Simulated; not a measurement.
CH9AlSiSn can be A, `[AlH2][SiH2][CH2][SnH3]`, or B, `[CH3][SnH]([AlH2])[SiH3]`.

Computed with an electronic-structure code on PBE0-D4/def2-TZVP structures; ΔE is electronic, products minus reactants. CCSD(T)/CBS is the MP2 limit (def2-TZVPP, def2-QZVPP) plus CCSD(T) − MP2 in def2-TZVPP, frozen cores. DFT in def2-TZVPP. B3LYP here is the variant with VWN-RPA as its local correlation; programs differ in this. Elements past krypton have def2 core potentials. For Sn outer-core shells are correlated without core-valence functions, which leaves a few kJ/mol of doubt a bond. One conformer a species, not always the lowest. Close contacts that the SMILES don't draw, and that count in the energies: H···Al 1.96 Å in `[AlH2][SiH2][CH2][SnH3]`.

Which isomer does CCSD(T)/CBS put lower? Give the gap. (Best estimate.)

The program gave: B, by 52.8 kJ/mol.

Give E(B) − E(A) in kJ/mol with HF/def2-TZVPP, B3LYP-D4, B2PLYP, MP2/def2-TZVPP, PBE-D4, CCSD/def2-TZVPP, ωB97M-V. (An estimate is asked.)

The calculation gave: HF/def2-TZVPP -71.5, B3LYP-D4 -56.7, B2PLYP -60.4, MP2/def2-TZVPP -53.9, PBE-D4 -47.3, CCSD/def2-TZVPP -51.8, ωB97M-V -48.4. None reverses the order clearly.

Largest T1 diagnostic: 0.013.

The D4 term adds +9.2 kJ/mol with B3LYP and +4.4 kJ/mol with PBE0; it sums over pairs of atoms, weighted by their polarisabilities, and B3LYP, whose exchange is more repulsive, gets the larger term. In def2-TZVPP, CCSD(T) changes the Hartree–Fock value by +23.8 kJ/mol (the triples alone add +4.1 kJ/mol) and MP2 changes it by +17.6 kJ/mol.

Wall-clock times of runs on species here (13 atoms): PBE-D4/def2-TZVPP single point (2 runs), 2.5 to 2.9 s each; wB97M-V/def2-TZVPP single point (2 runs), 11 to 13 s each; MP2/def2-QZVPP single point (2 runs), 24 s each; PBE0-D4/def2-TZVP vibrational analysis, 3.9 min. They ran on 4 threads of Intel Xeon Platinum 8488C or Intel Xeon at 2.6 GHz (where recorded). Some hosts were shared, so the times are rough. The program was a development build.
